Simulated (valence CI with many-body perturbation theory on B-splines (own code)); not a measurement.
**E1 line list for Rn LXXII**

Method: valence CI with perturbative core correlation (CI+MBPT): five valence electrons over a frozen Dirac-Fock core [Ne], a basis of 9 s, 9 p, 8 d, 6 f, 3 g, 1 h functions for each j, with the one-electron correlation potential Σ1 (screened to all orders), the two-electron term Σ2, the three-electron term Σ3, Breit, model QED; selected single and double excitations, second order for the rest (own B-spline code, finite nucleus).

The last digits are not significant, and no measured levels were compared; by estimate large intervals hold to a few tenths of a per cent, small ones and those within an open d or f shell to about a per cent. Among the levels kept, up to 620 cm⁻¹ of a level comes from second order outside the variational space, and about a tenth of that is noise between levels of different J, which matters for small intervals.

Lines 51 to 100 of 213 in falling wavelength, among levels below 12369 × 10³ cm⁻¹, chosen from the strongest by gf and those to the six lowest levels. Wavelengths and rates use the calculated energies. Electric multipoles are in the length gauge, E1 and E2 with the static RPA response of the core. Weak lines are less certain than strong ones. Lines between different terms over intervals too small for the method are left out, as are lines whose strength nearly cancels. The highest levels of a list are the least certain.

Levels are named by their leading jj configuration (3d3/2^4 stands for four electrons in 3d with j = 3/2), which in mixed levels can hold well under half, so a name can repeat and another be missing. Letters in brackets count levels of one name in rising energy.

```tsv
λ vac (nm)	Upper	Lower	A (s⁻¹)	log gf	Branch %
4.912	(3s 3p1/2^2 3p3/2 3d5/2) J=7/2 [a]	(3s^2 3p1/2 3p3/2 3d5/2) J=7/2 [a]	6.79e+09	-1.71	0.8
4.900	(3s 3p1/2^2 3p3/2 3d3/2) J=5/2 [b]	(3s^2 3p1/2 3p3/2 3d3/2) J=7/2	6.97e+10	-0.82	2.4
4.896	(3s 3p1/2^2 3p3/2 3d3/2) J=3/2 [b]	(3s^2 3p1/2 3p3/2 3d3/2) J=1/2 [a]	1.70e+10	-1.61	0.8
4.892	(3s^2 3p1/2 3d3/2 3d5/2) J=7/2 [a]	(3s^2 3p1/2 3p3/2 3d5/2) J=7/2 [b]	9.69e+09	-1.56	1.1
4.839	(3s 3p1/2^2 3p3/2^2) J=3/2	(3s^2 3p1/2 3p3/2^2) J=3/2	2.58e+10	-1.44	1.1
4.837	(3s 3p1/2^2 3p3/2 3d5/2) J=7/2 [b]	(3s^2 3p1/2 3p3/2 3d5/2) J=9/2	5.90e+10	-0.78	1.5
4.826	(3s^2 3p1/2 3d3/2 3d5/2) J=7/2 [a]	(3s^2 3p1/2 3p3/2 3d5/2) J=5/2 [b]	4.70e+09	-1.88	0.5
4.821	(3s 3p1/2^2 3d3/2^2) J=5/2	(3s 3p1/2^2 3p3/2 3d3/2) J=5/2 [b]	1.25e+10	-1.58	10.2
4.809	(3s 3p1/2^2 3p3/2 3d3/2) J=3/2 [b]	(3s^2 3p1/2 3p3/2 3d3/2) J=5/2 [a]	3.86e+10	-1.27	1.9
4.794	(3s^2 3p1/2 3d3/2 3d5/2) J=5/2 [a]	(3s^2 3p1/2 3p3/2 3d5/2) J=7/2 [b]	1.65e+10	-1.47	1.3
4.745	(3s^2 3p1/2 3p3/2 3d3/2) J=5/2 [a]	(3s^2 3p1/2 3p3/2^2) J=5/2	1.16e+10	-1.63	78.5
4.741	(3s 3p1/2^2 3p3/2^2) J=1/2	(3s^2 3p1/2 3p3/2^2) J=3/2	5.06e+08	-3.47	0.0
4.737	(3s 3p1/2^2 3p3/2 3d3/2) J=5/2 [b]	(3s^2 3p1/2 3p3/2 3d3/2) J=3/2 [a]	9.11e+09	-1.74	0.3
4.717	(3s^2 3p1/2 3p3/2^2) J=3/2	(3s^2 3p1/2^2 3d5/2) J=5/2	1.06e+07	-4.85	0.3
4.645	(3s 3p1/2^2 3d3/2^2) J=5/2	(3s 3p1/2^2 3p3/2 3d3/2) J=3/2 [b]	3.02e+10	-1.23	24.6
4.642	(3s^2 3p1/2 3p3/2 3d3/2) J=3/2 [a]	(3s^2 3p1/2 3p3/2^2) J=5/2	3.61e+10	-1.33	3.1
4.604	(3s 3p1/2^2 3p3/2 3d3/2) J=1/2 [b]	(3s^2 3p1/2 3p3/2 3d3/2) J=3/2 [a]	8.51e+10	-1.27	1.9
4.594	(3s^2 3p1/2 3d3/2 3d5/2) J=9/2	(3s^2 3p1/2 3p3/2 3d5/2) J=7/2 [b]	4.81e+09	-1.82	0.8
4.583	(3s 3p1/2^2 3p3/2 3d5/2) J=3/2 [b]	(3s^2 3p1/2 3p3/2 3d5/2) J=5/2 [a]	1.89e+10	-1.62	0.6
4.571	(3s 3p1/2^2 3p3/2 3d3/2) J=3/2 [b]	(3s 3p1/2^2 3p3/2^2) J=1/2	8.47e+09	-1.97	0.4
4.570	(3s 3p1/2^2 3p3/2 3d5/2) J=5/2 [b]	(3s^2 3p1/2 3p3/2 3d5/2) J=3/2 [a]	1.20e+10	-1.65	0.5
4.567	(3s 3p1/2^2 3p3/2 3d5/2) J=7/2 [b]	(3s^2 3p1/2 3p3/2 3d5/2) J=7/2 [a]	2.84e+10	-1.15	0.7
4.514	(3s 3p1/2^2 3p3/2 3d3/2) J=5/2 [a]	(3s 3p1/2^2 3p3/2^2) J=5/2	7.70e+09	-1.85	9.7
4.509	(3s^2 3p1/2 3p3/2 3d3/2) J=5/2 [a]	(3s^2 3p1/2 3p3/2^2) J=3/2	2.41e+08	-3.36	1.6
4.495	(3s^2 3p1/2 3p3/2 3d3/2) J=7/2	(3s^2 3p1/2 3p3/2^2) J=5/2	3.07e+09	-2.13	97.3
4.484	(3s^2 3p1/2 3p3/2^2) J=5/2	(3s^2 3p1/2^2 3d5/2) J=5/2	6.23e+07	-3.95	3.0
4.483	(3s 3p1/2^2 3p3/2 3d3/2) J=3/2 [b]	(3s 3p1/2^2 3p3/2^2) J=3/2	1.98e+10	-1.62	1.0
4.477	(3s 3p1/2^2 3p3/2 3d3/2) J=3/2 [a]	(3s 3p1/2^2 3p3/2^2) J=5/2	2.53e+10	-1.52	9.2
4.460	(3s^2 3p1/2 3d3/2 3d5/2) J=7/2 [a]	(3s^2 3p1/2 3p3/2 3d5/2) J=5/2 [a]	4.97e+09	-1.93	0.6
4.444	(3s^2 3p1/2^2 3d3/2) J=3/2	(3s^2 3p1/2^2 3p3/2) J=3/2	1.88e+10	-1.65	100.0
4.435	(3s^2 3p1/2 3p3/2 3d3/2) J=1/2 [a]	(3s^2 3p1/2 3p3/2^2) J=3/2	8.28e+09	-2.31	43.5
4.416	(3s^2 3p1/2 3p3/2 3d3/2) J=3/2 [a]	(3s^2 3p1/2 3p3/2^2) J=3/2	3.90e+08	-3.34	0.0
4.365	(3s^2 3p1/2 3d3/2^2) J=1/2	(3s^2 3p1/2 3p3/2 3d3/2) J=1/2 [b]	2.62e+10	-1.83	0.2
4.348	(3s^2 3p1/2 3d3/2^2) J=5/2	(3s^2 3p1/2 3p3/2 3d3/2) J=7/2	7.69e+09	-1.88	0.1
4.329	(3s 3p1/2^2 3d3/2^2) J=3/2	(3s 3p1/2^2 3p3/2 3d3/2) J=3/2 [a]	2.27e+10	-1.59	19.4
4.310	(3s 3p1/2^2 3d3/2^2) J=5/2	(3s 3p1/2^2 3p3/2 3d3/2) J=7/2	1.58e+10	-1.58	12.9
4.301	(3s 3p1/2^2 3p3/2 3d3/2) J=7/2	(3s 3p1/2^2 3p3/2^2) J=5/2	8.36e+09	-1.73	9.3
4.137	(3s^2 3p1/2 3d3/2^2) J=5/2	(3s^2 3p1/2 3p3/2 3d3/2) J=5/2 [a]	1.20e+10	-1.73	0.1
4.134	(3s^2 3p1/2 3d3/2 3d5/2) J=9/2	(3s^2 3p1/2 3p3/2 3d5/2) J=9/2	2.38e+10	-1.21	3.7
4.115	(3s 3p1/2^2 3d3/2^2) J=5/2	(3s 3p1/2^2 3p3/2 3d3/2) J=5/2 [a]	1.45e+10	-1.66	11.8
4.079	(3s^2 3p1/2 3d3/2^2) J=3/2	(3s^2 3p1/2 3p3/2 3d3/2) J=5/2 [b]	1.60e+10	-1.80	0.1
4.011	(3s^2 3p1/2 3p3/2 3d3/2) J=1/2 [b]	(3s^2 3p1/2 3p3/2^2) J=1/2	2.09e+09	-3.00	0.0
3.975	(3s^2 3p1/2 3p3/2 3d3/2) J=3/2 [b]	(3s^2 3p1/2 3p3/2^2) J=1/2	2.22e+09	-2.68	0.0
3.958	(3s^2 3p1/2 3p3/2 3d3/2) J=5/2 [b]	(3s^2 3p1/2 3p3/2^2) J=5/2	4.72e+09	-2.18	0.0
3.793	(3s^2 3p1/2 3p3/2 3d3/2) J=5/2 [b]	(3s^2 3p1/2 3p3/2^2) J=3/2	6.46e+08	-3.08	0.0
3.748	(3s^2 3p1/2 3p3/2 3d3/2) J=3/2 [b]	(3s^2 3p1/2 3p3/2^2) J=5/2	5.16e+09	-2.36	0.0
3.629	(3s^2 3p1/2 3p3/2 3d3/2) J=1/2 [b]	(3s^2 3p1/2 3p3/2^2) J=3/2	1.32e+10	-2.28	0.1
3.599	(3s^2 3p1/2 3p3/2 3d3/2) J=3/2 [b]	(3s^2 3p1/2 3p3/2^2) J=3/2	4.73e+08	-3.43	0.0
3.428	(3s^2 3p1/2 3d3/2 3d5/2) J=7/2 [b]	(3s^2 3p1/2 3p3/2 3d5/2) J=7/2 [a]	8.14e+09	-1.94	0.1
3.408	(3s 3p1/2^2 3p3/2 3d5/2) J=7/2 [a]	(3s^2 3p1/2 3p3/2 3d3/2) J=5/2 [b]	8.33e+09	-1.94	1.0
```

Run time: the run behind this took 3 min on one thread of AMD EPYC 7R43 (Zen 3). The host was shared, so the time is rough.
